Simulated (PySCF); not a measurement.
**EPR parameters of C6H8N**

Compound: C6H8N (doublet state).
Atom-mapped SMILES: `[CH2:1]=[CH:2]/[N:3]=[C:4]1\[CH:5][CH2:6][CH2:7]1` (hydrogens: H8, H9 on C1; H10 on C2; H11 on C5; H12, H13 on C6; H14, H15 on C7)

Cartesian coordinates in Å at the GFN2-xTB level; atoms count from 1:
```
atom  x, y, z in Å
C1     3.135    0.445   -0.646
C2     1.956    0.233   -0.027
N3     0.829    0.080   -0.743
C4    -0.334   -0.062   -0.147
C5    -0.863   -0.003    1.130
C6    -2.254   -0.275    0.663
C7    -1.683   -0.334   -0.774
H8     3.179    0.505   -1.719
H9     4.048    0.562   -0.092
H10    1.920    0.174    1.064
H11   -0.475    0.211    2.109
H12   -2.969    0.528    0.846
H13   -2.687   -1.208    1.028
H14   -1.769   -1.297   -1.272
H15   -2.037    0.448   -1.442
```

The hyperfine couplings belong to this conformer and change with its torsions.

Method used: UKS B3LYP, pcH-1 on C H N, non-relativistic, mean-field spin-orbit, GIAO (PySCF). Geometry: GFN2-xTB, one conformer, isolated molecule. Couplings are sensitive to structure, and on GFN2-xTB geometries they can be far from those on DFT ones. The SCF solution wasn't tested for stability. ⟨S²⟩ is 0.792 where a pure state has 0.75.

| Property | Result |
| --- | --- |
| g1, g2, g3 | 2.00215, 2.00310, 2.00457 |
| g_iso | 2.00327 |
| Form of g | rhombic: the two nearest values differ by 39 % of g3 − g1 |
| ⟨S²⟩ | 0.7919 (exact 0.7500) |
| α and β electrons | 26, 25 |
| HOMO–LUMO gap, α and β orbitals | 5.44, 3.66 eV |
| Total energy | -288.11993 Eh |
| Basis functions | 255 |

Isotropic coupling and dipolar principal values T1 to T3, in MHz:

| atom | isotope | a_iso | T1 | T2 | T3 | Mulliken spin population |
| --- | --- | --- | --- | --- | --- | --- |
| C1 | 13C | 32.8 | -32.4 | -31.2 | 63.6 | 0.43 |
| C2 | 13C | -35.6 | -24.1 | 9.9 | 14.2 | -0.18 |
| N3 | 14N | 17.0 | -19.5 | -19.3 | 38.8 | 0.42 |
| C4 | 13C | -42.0 | -27.6 | 9.2 | 18.5 | -0.20 |
| C5 | 13C | 52.2 | -45.5 | -43.9 | 89.4 | 0.58 |
| C6 | 13C | -20.5 | -1.8 | 0.7 | 1.1 | -0.05 |
| C7 | 13C | 5.5 | -1.2 | -0.1 | 1.3 | 0.02 |
| H8 | 1H | -25.5 | -12.9 | -1.6 | 14.5 | -0.02 |
| H9 | 1H | -26.4 | -15.6 | -0.7 | 16.3 | -0.02 |
| H10 | 1H | 8.0 | -4.4 | -2.6 | 7.0 | 0.00 |
| H11 | 1H | -35.2 | -20.2 | -1.0 | 21.2 | -0.02 |
| H12 | 1H | 69.5 | -2.8 | -2.1 | 4.9 | 0.03 |
| H13 | 1H | 71.9 | -2.8 | -2.0 | 4.9 | 0.03 |
| H14 | 1H | -14.2 | -1.9 | -0.3 | 2.1 | 0.00 |
| H15 | 1H | -15.9 | -1.9 | -0.3 | 2.2 | -0.01 |

The Mulliken spin populations are largest on C5 (+0.58), C1 (+0.43), N3 (+0.42) and C4 (-0.20). Three atoms exceed +0.15. The positive populations add up to 1.50 and the negative ones to -0.50, together 2S = 1. The angles at C5 add up to 359.9°, so it is planar.

The SMILES `C=C/N=C1\[CH]CC1` draws the unpaired electron on C5, whose computed spin population is only +0.58.

Axes: g2 points within 13° of the C1–H8 bond.

Under fast tumbling the dipolar parts average out, and these isotropic splittings remain (the largest six): 2 × 1H (H12/H13, I = 1/2, 3 lines) with 2.52 mT, 1 × 1H (H11, I = 1/2, 2 lines) with 1.26 mT, 1 × 1H (H9, I = 1/2, 2 lines) with 0.94 mT, 1 × 1H (H8, I = 1/2, 2 lines) with 0.91 mT, 1 × 14N (N3, I = 1, 3 lines) with 0.61 mT and 2 × 1H (H14/H15, I = 1/2, 3 lines) with 0.54 mT.

Nuclei that the bonding pattern makes equivalent are averaged, as if the motion that swaps them (rotation, inversion, ring flip) were fast.

The 13C coupling of C5 (52.2 MHz) shows only in satellite lines or after enrichment, since that isotope makes up about 1.07 % of natural carbon.

Examples of negative spin density at the nucleus (bohr⁻³): C4 (-0.0374), C2 (-0.0317) and C6 (-0.0182).

The run took 58 s (grids of density and orbitals included) on one thread, Arm Neoverse V1 (aarch64), no GPU, shared host with 32 logical CPUs at a one-minute load of 35, and the process peaked at 1.0 GiB of memory.
